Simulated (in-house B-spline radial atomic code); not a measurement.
A calculation on the polonium ion Po⁷⁺: its settings, and results tabulated from the run. All numbers are computed (scalar-relativistic (X2C) CAM-B3LYP, spin-polarised, spherical fractional occupations; Fermi nucleus of rms radius 5.5628 fm) with a radial B-spline atomic code at the basis-set limit, not measured.

Command:
```bash
python run_scf.py task.json out
```
Settings (nuclear radius in fm, mass in u):
```
Z                84
configuration    [Xe] 4f14 5d9
hamiltonian      x2c
method           camb3lyp
spin_polarised   True
nucleus          fermi
rms_radius       5.5628
atomic_mass      208.98243
speed_of_light   137.035999084
```

Output (hartree, bohr):
```
 radial grid: 66 intervals, B-splines of order 8, outer radius 18.8312 bohr

 iter        energy (Eh)    residual
    1      -22178.148066    9.18e-01
    2      -22184.846659    3.35e-01
    3      -22186.879927    8.04e-02
    4      -22186.967483    2.72e-02
    5      -22186.978446    8.85e-03
    6      -22186.979602    5.82e-04
    7      -22186.979605    3.67e-04
    8      -22186.979607    8.80e-06
    9      -22186.979607    1.14e-06
   10      -22186.979607    4.26e-08

 total energy                    -22186.97961
 kinetic                           26069.0723
 electron-nucleus                 -56111.6946
 Hartree                            8266.1062
 exact exchange                      -83.0526
 exchange-correlation               -327.4108

 orbital      occ     eigenvalue          <r>       <r^2>       <1/r>       r_max
 1s up      1.000     -3421.7826    0.0146538  0.00030572     118.576    0.008453
 1s down    1.000     -3421.7826    0.0146538  0.00030572     118.576    0.008453
 2s up      1.000      -621.4546    0.0644539  0.00498864     28.0372     0.05505
 2s down    1.000      -621.4485    0.0644537  0.00498861     28.0373     0.05505
 2p up      3.000      -533.7108     0.058961  0.00427151      21.964     0.04548
 2p down    3.000      -533.7054    0.0589607  0.00427148     21.9641     0.04548
 3s up      1.000      -154.0054     0.168074   0.0324691     10.0107       0.156
 3s down    1.000      -154.0030     0.168072   0.0324684     10.0107       0.156
 3p up      3.000      -128.8117     0.170036   0.0336525     8.41986       0.156
 3p down    3.000      -128.8090     0.170034   0.0336515     8.41991       0.156
 3d up      5.000      -102.5004     0.155059   0.0281411     7.72966      0.1274
 3d down    5.000      -102.4955      0.15506   0.0281416     7.72955      0.1274
 4s up      1.000       -38.7475     0.369993    0.154655      4.1862      0.3501
 4s down    1.000       -38.7411     0.370005    0.154661     4.18585      0.3501
 4p up      3.000       -30.4120     0.393939     0.17647     3.60374       0.369
 4p down    3.000       -30.4059     0.393939    0.176462     3.60351       0.369
 4d up      5.000       -20.6092     0.414032    0.197763     3.20388      0.3752
 4d down    5.000       -20.6013     0.414022    0.197738     3.20373      0.3752
 5s up      1.000        -9.8789     0.808047    0.730276     1.74604      0.7539
 5s down    1.000        -9.8430     0.807221    0.728874     1.74883      0.7533
 5p up      3.000        -7.4457     0.908665    0.927106     1.48165      0.8352
 5p down    3.000        -7.4001     0.907997    0.925952     1.48352      0.8345
 4f up      7.000       -10.0038     0.428336    0.218098     2.81628      0.3348
 4f down    7.000        -9.9964     0.428062    0.217744     2.81735      0.3348
 5d up      5.000        -4.5701      1.10958     1.39717     1.17684       0.981
 5d down    4.000        -4.4751      1.11255     1.40564     1.17416      0.9815
```


Caution: exact exchange at fractional occupations of open shells leaves self-interaction of up to several eV.

One-electron X2C: radii and densities carry no picture-change correction, so inner-shell <1/r> comes out high (for 1s by about 2 % at Z = 33, 5 % at 54, 10 % at 75, 30 % at 118) and <r> low.

Run time: the run behind this took 1.2 s of wall time on one thread (processor not recorded).
